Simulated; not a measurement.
The multiplicity was assumed; other spin states weren't computed. The geometry has Oh symmetry (within 0.05 Å) and had no frequency check at the DFT level, so a distortion to lower symmetry isn't ruled out.

(ClSiO1.5)8 cube (charge 0, multiplicity 1)

Level of theory: PBE0-D3(BJ)/def2-SVP // PBE-D3(BJ)/def2-SVP run with an electronic-structure code.

```
Item                                           Result
--------------------------------------  -------------
HOMO                                         -9.64 eV
dipole moment                                  0.00 D
LUMO                                         -0.88 eV
HOMO–LUMO gap                                 8.76 eV
vertical ionisation energy (Delta-SCF)       10.79 eV
total energy                            -6896.2897 Ha
```

Bond lengths (Å): Si1–O9 1.651, Si1–O10 1.651, Si1–O11 1.651, Si1–Cl21 2.033, Si2–O9 1.651, Si2–O12 1.651, Si2–O13 1.651, Si2–Cl22 2.033, Si3–O12 1.651, Si3–O14 1.651, Si3–O15 1.651, Si3–Cl23 2.033, Si4–O10 1.651, Si4–O14 1.651, Si4–O16 1.651, Si4–Cl24 2.033, Si5–O11 1.651, Si5–O17 1.651, Si5–O18 1.651, Si5–Cl25 2.033, Si6–O13 1.651, Si6–O17 1.651, Si6–O19 1.651, Si6–Cl26 2.033, Si7–O15 1.651, Si7–O19 1.651, Si7–O20 1.651, Si7–Cl27 2.033, Si8–O16 1.651, Si8–O18 1.651, Si8–O20 1.651, Si8–Cl28 2.033. Bond angles (°): O9–Si1–O10 109.7, O9–Si1–O11 109.7, O9–Si1–Cl21 109.2, O10–Si1–O11 109.7, O10–Si1–Cl21 109.2, O11–Si1–Cl21 109.2, O9–Si2–O12 109.7, O9–Si2–O13 109.7, O9–Si2–Cl22 109.2, O12–Si2–O13 109.7, O12–Si2–Cl22 109.2, O13–Si2–Cl22 109.2, O12–Si3–O14 109.7, O12–Si3–O15 109.7, O12–Si3–Cl23 109.2, O14–Si3–O15 109.7, O14–Si3–Cl23 109.2, O15–Si3–Cl23 109.2, O10–Si4–O14 109.7, O10–Si4–O16 109.7, O10–Si4–Cl24 109.2, O14–Si4–O16 109.7, O14–Si4–Cl24 109.2, O16–Si4–Cl24 109.2, O11–Si5–O17 109.7, O11–Si5–O18 109.7, O11–Si5–Cl25 109.2, O17–Si5–O18 109.7, O17–Si5–Cl25 109.2, O18–Si5–Cl25 109.2, O13–Si6–O17 109.7, O13–Si6–O19 109.7, O13–Si6–Cl26 109.2, O17–Si6–O19 109.7, O17–Si6–Cl26 109.2, O19–Si6–Cl26 109.2, O15–Si7–O19 109.7, O15–Si7–O20 109.7, O15–Si7–Cl27 109.2, O19–Si7–O20 109.7, O19–Si7–Cl27 109.2, O20–Si7–Cl27 109.2, O16–Si8–O18 109.7, O16–Si8–O20 109.7, O16–Si8–Cl28 109.2, O18–Si8–O20 109.7, O18–Si8–Cl28 109.2, O20–Si8–Cl28 109.2, Si1–O9–Si2 147.9, Si1–O10–Si4 147.9, Si1–O11–Si5 147.9, Si2–O12–Si3 147.9, Si2–O13–Si6 147.9, Si3–O14–Si4 147.9, Si3–O15–Si7 147.9, Si4–O16–Si8 147.9, Si5–O17–Si6 147.9, Si5–O18–Si8 147.9, Si6–O19–Si7 147.9, Si7–O20–Si8 147.9.
Charge 0, spin multiplicity 1.
